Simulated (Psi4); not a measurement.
F$_{4}$MoO (SMILES [O]=[Mo]([F])([F])([F])[F]), singlet, at a GFN2-xTB geometry (such geometries of metal compounds can be far from the true shape) (all electrons, no relativity).

Here is a job for Psi4.
```
memory 2 GB

molecule {
0 1
  Mo    0.06147091   -0.03387881    0.05793728
  O     1.14984763   -0.63372208    1.08374922
  F    -1.12609422    0.62063073   -1.06136126
  F     0.00314904    1.59071839    0.78506936
  F     1.03705102   -0.28749738   -1.41017703
  F    -1.22305687   -1.20244210    0.45276230
}

set basis 3-21g
set scf_type pk

energy('b3lyp')
print_variables()
```

Q: What is the computed total energy (B3LYP/3-21G in Psi4)?

A: -4431.177457 Ha

Q: Give the number of basis functions at the level B3LYP/3-21G.

A: 84

Q: Estimate the nuclear repulsion energy that B3LYP/3-21G returns for this input.

A: 713.8505 Eh
